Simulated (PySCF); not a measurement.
Precursor series Mo Cl-NH2. All species are isolated molecules in the gas phase. One relaxed conformer stands for each flexible species; it need not be the lowest.

The charge on the central atom (Mulliken) from two functionals at the same geometries (TPSS-D3(BJ)/def2-SVP), both in PySCF: PBE-D3(BJ)/def2-TZVP and B3LYP-D3(BJ)/def2-TZVP. B3LYP has the VWN-RPA correlation part, as in Gaussian. 

| species | PBE-D3(BJ)/def2-TZVP (e) | B3LYP-D3(BJ)/def2-TZVP (e) |
|---|---|---|
| 1 of 6 Cl replaced by NH2 | 0.75 | 0.98 |
| 4 of 6 Cl replaced by NH2 ([Mo(Cl)2(NH2)4]) | 1.12 | 1.40 |
| 5 of 6 Cl replaced by NH2 ([Mo(Cl)(NH2)5]) | 1.34 | 1.62 |
| 6 of 6 Cl replaced by NH2 ([Mo(NH2)6]) | 1.64 | 1.94 |

Over these rows, drawn at random from the members with no instability flagged (it was tested for open shells, ions and some series alone), PBE minus B3LYP-D3(BJ): mean -0.27 e, from -0.29 e to -0.24 e.
